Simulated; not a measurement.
Reaction (ligand exchange at the Si–O bond): `O[SiH](F)O[SiH2]Cl` + `CCN` → `CCN[SiH2]Cl` + `O[SiH](O)F`

Gas-phase electronic energies from the program, PBE0-D4/def2-TZVP geometries. CBS: MP2 limit from def2 TZ/QZ plus the TZ coupled-cluster correction, frozen cores. This one scheme is used for every species. Functionals use def2-TZVPP. B3LYP here is the variant with VWN-RPA as its local correlation; programs differ in this. Each species was taken in one conformer, which may not be the lowest.

Question: Is it downhill or uphill in electronic energy at CCSD(T)/CBS, and by how much? (Best estimate.)

Answer: Computed: Uphill: ΔE = +0.54 eV.

Question: What do these levels give: BLYP-D4, B3LYP-D4, PBE-QIDH, PBE, r2SCAN, LC-ωPBE? (An estimate is asked.)

Answer: The calculation gave: BLYP-D4 0.53, B3LYP-D4 0.56, PBE-QIDH 0.52, PBE 0.46, r2SCAN 0.54, LC-ωPBE 0.50 eV.

Largest T1 diagnostic among the species: 0.011.

Leaving LDA and LC-ωPBE aside and taking each functional with its dispersion term where it has one, the values, not all of them listed here, spread over 0.16 eV, from revPBE-D4 to BHLYP-D4. LDA lies −0.05 eV from PBE without D4. From BLYP to BHLYP (50 % exact exchange), in def2-TZVPP and without D4, ΔE moves by +0.07 eV. In def2-TZVPP, CCSD(T) changes the Hartree–Fock value by −0.13 eV (the triples alone add −0.02 eV) and MP2 changes it by −0.16 eV.

Wall times of runs on species here (7 to 13 atoms): revPBE-D4/def2-TZVPP single point (4 runs), 0.9 to 2.3 s each; PBE0-D4/def2-TZVP vibrational analysis (4 runs), 47 s to 3 min each. They ran on 2 to 4 threads of AMD EPYC 9R05 or Intel Xeon at 2.8 GHz (where recorded). Some hosts were shared, so the times are rough. The program was a development build.
